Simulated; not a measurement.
The gradient vanishes at this geometry of CH3Te, reached from a start meant as CH3Te.

```xyz
5

C      2.2141    -0.1055    -0.1224
Te     0.2222     0.0734     0.0580
H     -0.5746    -1.0909    -0.8950
H     -0.9190    -0.2046     1.4010
H     -0.9427     1.3277    -0.4418
```
Charge 0, spin multiplicity 2.

Minimum or saddle, according to PBE-D3(BJ)/def2-TZVP with def2 ECPs, unrestricted?

Minimum, but of the isomer with all three hydrogens on Te. Modes (cm⁻¹): 56, 279, 427, 640, 755, 938, 1309, 1604, 1864. The finite-difference Hessian keeps the D3 coordination weights fixed. Another start of this set ends 181.0 kcal/mol lower at this level (the intended structure, SMILES C[Te]; Cs). At this point <S²> = 0.76. Spin–orbit coupling is left out, which matters for heavy atoms.
